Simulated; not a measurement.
Reaction (ligand exchange at the Al–O bond): `[CH3][Al]([OH])[F]` + CH₃OH → `C[O][Al]([CH3])[F]` + H₂O

Calculated with an electronic-structure code (gas phase, PBE0-D4/def2-TZVP geometries, no zero-point term in ΔE). CBS: MP2 limit from def2 TZ/QZ plus the TZ coupled-cluster correction, frozen cores. This one scheme is used for every species. Functionals use def2-TZVPP. B3LYP here is the variant with VWN-RPA as its local correlation; programs differ in this. HSE06 is defined as in plane-wave codes. Each species was taken in one conformer, which may not be the lowest.

`[CH3][Al]([OH])[F]`:

Z-matrix (Å, degrees):
```
C
Al 1 1.930
H 1 1.094 2 110.7
H 1 1.093 2 110.7 3 -118.2
H 1 1.091 2 111.9 3 120.8
O 2 1.689 1 120.6 3 61.4
F 2 1.654 1 121.2 3 -118.5
H 6 0.956 2 123.8 1 -179.9
```

CH₃OH:

Cartesian coordinates in Å:
```
C 0.299 -0.191 -0.027
O -0.965 0.301 -0.408
H 0.623 -0.880 -0.808
H 0.265 -0.743 0.920
H 1.050 0.604 0.057
H -1.271 0.909 0.267
```

`C[O][Al]([CH3])[F]`:

Z-matrix (Å, degrees):
```
C
O 1 1.398
H 1 1.096 2 112.5
H 1 1.095 2 110.0 3 120.6
H 1 1.095 2 110.0 3 -120.7
Al 2 1.678 1 136.4 3 -0.1
F 6 1.654 2 117.9 1 0.1
C 6 1.930 2 121.5 1 -179.9
H 8 1.093 6 111.0 2 -121.9
H 8 1.094 6 110.9 2 119.6
H 8 1.091 6 111.5 2 -1.1
```

H₂O:

```xyz
3

O     0.250    0.190   -0.230
H     0.442   -0.256    0.597
H    -0.692    0.066   -0.367
```

| level | ΔE (kcal/mol) | difference from CCSD(T)/CBS |
| --- | --- | --- |
| revPBE-D4 | 0.7 | 0.3 |
| r2SCAN-D4 | 0.9 | 0.5 |
| ωB97M-V | 0.9 | 0.5 |
| PBE-QIDH | 0.8 | 0.4 |
| PBE | 1.4 | 1.0 |
| BLYP | 1.5 | 1.1 |
| PBE0 | 1.2 | 0.8 |
| B3LYP | 1.2 | 0.8 |
| r2SCANh | 1.0 | 0.6 |
| r2SCAN0 | 1.0 | 0.6 |
| HSE06 | 1.2 | 0.8 |
| BHLYP | 1.1 | 0.7 |
| CAM-B3LYP | 1.1 | 0.7 |
| HF/def2-QZVPP | 1.0 | 0.6 |
| HF/CBS(def2) | 1.0 | 0.6 |
| MP2/CBS(def2) | 0.3 | -0.1 |
| CCSD(T)/CBS | 0.4 | 0 |

Largest T1 diagnostic among the species: 0.012.

Leaving LDA and LC-ωPBE aside and taking each functional with its dispersion term where it has one, the values, not all of them listed here, spread over 0.7 kcal/mol, from BHLYP-D4 to B2PLYP. The D4 term adds −0.8 kcal/mol with B3LYP and −0.5 kcal/mol with PBE0; it sums over pairs of atoms, weighted by their polarisabilities, and B3LYP, whose exchange is more repulsive, gets the larger term.

CCSD(T)/CBS has its own doubt, a few kJ/mol and more with outer-core shells, so smaller differences from it don't rank the levels.

Wall times of runs on species here (3 to 11 atoms): revPBE-D4/def2-TZVPP single point (4 runs), 0.2 to 1.4 s each; PBE-D4/def2-TZVPP single point (4 runs), 0.25 to 1.7 s each; r2SCAN-D4/def2-TZVPP single point (4 runs), 0.45 to 3.4 s each; wB97M-V/def2-TZVPP single point (4 runs), 0.55 to 8 s each; CCSD(T)/def2-TZVPP single point (4 runs), 0.3 s to 1.8 min each; PBE0-D4/def2-TZVP vibrational analysis (4 runs), 0.8 s to 1.7 min each. They ran on 2 to 4 threads of Arm Neoverse V2 (where recorded). Some hosts were shared, and the program was a development build.
